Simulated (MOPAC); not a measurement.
Molecule: C₅H₁₃O (charge +1, singlet). SMILES: CCC[C@H](C)[OH2+]

Atoms: C1, C2, C3, C4, C5, O6, H7, H8, H9, H10, H11, H12, H13, H14, H15, H16, H17, H18, H19. Bonds: C1-C2, C1-H7, C1-H8, C1-H9, C2-C3, C2-H10, C2-H11, C3-C4, C3-H12, C3-H13, C4-C5, C4-O6, C4-H14, C5-H15, C5-H16, C5-H17, O6-H18, O6-H19.

Bond lengths (Å) and angles (degrees) optimised at PM3 with MOPAC; PM6 with MOPAC; MNDO with MOPAC, each started from the B3LYP-D3(BJ)/def2-TZVP structure (unnamed code) of the last column. A row stands for all coordinates that are equal there; 11 of 46 kinds are shown. No wavenumbers were computed at MNDO, so these may be saddle points.

```json
[
 {"coordinate": "C1-C2", "PM3": "1.511", "PM6": "1.519", "MNDO": "1.534", "B3LYP-D3(BJ)/def2-TZVP": "1.526"},
 {"coordinate": "C1-H7", "PM3": "1.098", "PM6": "1.097", "MNDO": "1.108", "B3LYP-D3(BJ)/def2-TZVP": "1.092"},
 {"coordinate": "C1-H8", "PM3": "1.098", "PM6": "1.102", "MNDO": "1.109", "B3LYP-D3(BJ)/def2-TZVP": "1.089"},
 {"coordinate": "C1-H9", "PM3": "1.100", "PM6": "1.101 to 1.107", "MNDO": "1.108", "B3LYP-D3(BJ)/def2-TZVP": "1.091"},
 {"coordinate": "C2-C3", "PM3": "1.525", "PM6": "1.538", "MNDO": "1.543", "B3LYP-D3(BJ)/def2-TZVP": "1.530"},
 {"coordinate": "C2-H10", "PM3": "1.102 to 1.116", "PM6": "1.114 to 1.128", "MNDO": "1.109 to 1.114", "B3LYP-D3(BJ)/def2-TZVP": "1.093"},
 {"coordinate": "C2-H11", "PM3": "1.109", "PM6": "1.113", "MNDO": "1.114", "B3LYP-D3(BJ)/def2-TZVP": "1.094"},
 {"coordinate": "C3-C4", "PM3": "1.515", "PM6": "1.507", "MNDO": "1.559", "B3LYP-D3(BJ)/def2-TZVP": "1.501"},
 {"coordinate": "C1-C2-C3", "PM3": "111.0", "PM6": "112.0", "MNDO": "114.0", "B3LYP-D3(BJ)/def2-TZVP": "111.8"},
 {"coordinate": "C2-C3-C4", "PM3": "112.7", "PM6": "112.6", "MNDO": "115.9", "B3LYP-D3(BJ)/def2-TZVP": "115.8"},
 {"coordinate": "C3-C4-C5", "PM3": "114.4", "PM6": "117.2", "MNDO": "114.8", "B3LYP-D3(BJ)/def2-TZVP": "117.6"}
]
```

A range marks coordinates that this level makes unequal.

Mean signed difference of all 18 bond lengths from B3LYP-D3(BJ)/def2-TZVP: PM3 0.004 Å, PM6 0.018 Å, MNDO 0.010 Å.
